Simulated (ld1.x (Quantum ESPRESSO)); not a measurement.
Ag: excitation energies, all-electron against PAW

Ag, PAW, made with ld1.x (Quantum ESPRESSO) 7.5 (PBE, scalar-relativistic). Core [Ar] 3d10, reference 4s2 4p6 4d10 5s0.75 5p0.25. Waves: 4s (bound): rcut 1.20, rcutus 1.30 bohr; 5s (bound): rcut 1.20, rcutus 1.30 bohr; 4p (bound): rcut 1.35, rcutus 1.75 bohr; 5p (bound): rcut 1.35, rcutus 1.75 bohr; 4d (bound): rcut 0.95, rcutus 1.10 bohr; 4d channel at 0.3 Ry: rcut 0.95, rcutus 1.10 bohr. Local part: all-electron potential smoothed inside 1.35 bohr (lloc = -1). Core correction: Bessel-smoothed model core inside 1.15 bohr. Augmentation charge: BESSEL, radius 1.00 bohr.

Energies are relative to the spin-unpolarised reference configuration 4s2 4p6 4d10 5s0.75 5p0.25; without spin polarisation the order of configurations can differ from experiment.

Its overlap operator is not positive definite in a basis up to 400 Ry (lowest eigenvalue p -0.29), so the file is unfit for use: the generalised eigenproblem breaks down once the basis is large enough, and its test numbers describe a broken file.

| valence configuration | charge | ΔE all-electron (eV) | error AE − PS (meV) |
| --- | --- | --- | --- |
| 4s2 4p6 4d10 5s1 5p0 | 0 | -0.926 | +0.2 |
| 4s2 4p6 4d10 5s0 5p0 | +1 | 6.832 | -1.1 |
| 4s2 4p6 4d9 5s0 5p0 | +2 | 28.946 | -0.6 |
| 4s2 4p6 4d10 5s0 5p1 | 0 | 2.940 | -0.2 |
| 4s2 4p6 4d7 5s0 5p0 | +4 | 116.855 | +71 |
| 4s2 4p6 4d9 5s1 5p0 | +1 | 12.226 | +4.0 |
| 4s2 4p6 4d8 5s0 5p0 | +3 | 65.139 | +16 |

Levels in the configuration 4s2 4p6 4d7 5s0 5p0:

```
level  all-electron (eV)  pseudo (eV)
   4s           -151.246     -151.055
   4p           -114.068     -113.927
   4d            -59.907      -59.816
```

The ghost test of this file was not conclusive.

Timing: the run behind this took 2.9 s of wall time on one thread (processor not recorded).
